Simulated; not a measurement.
Values are calculated unless marked as measured or tabulated.
Task: Ds, 110 electrons, occupied as [Rn] 5f14 6d9 7s1 (a chosen configuration; the ground configuration is not known). Level of theory: Dirac Kohn-Sham, BP86, spin-unpolarised, spherical densities, finite nucleus; open shells are shared between the two j in proportion to 2j + 1; Fermi nuclear charge, rms radius 6.05 fm (estimated from 0.836 A^(1/3) + 0.57 fm) (a radial shooting solver on a logarithmic mesh with Libxc functionals).

Spin-orbit splittings of the eigenvalues, e(l+1/2) - e(l-1/2), with zeta = 2 splitting/(2l+1) and mean radii in bohr:

shell  occ.  splitting (eV)  zeta (eV)  <r> j=l-1/2  <r> j=l+1/2
2p        6            9787       6525      0.03252      0.04556
3p        6            2356       1570       0.1021       0.1253
3d       10           411.9      164.8       0.1069       0.1133
4p        6               ?          ?       0.2324       0.2750
4d       10           109.7      43.86       0.2666       0.2781
4f       14           32.00      9.143       0.2577       0.2630
5p        6           187.4      124.9       0.4790       0.5640
5d       10           26.82      10.73       0.5996       0.6257
5f       14           5.358      1.531       0.7448       0.7635
6p        6           36.51      24.34        1.052        1.298
6d        9           2.407     0.9629        1.838        2.029

Estimate the 4p splitting.

Result: 665.8 eV (zeta = 443.8 eV).

Timing: the run behind this needed 0.18 s (wall time) on one thread (processor not recorded).
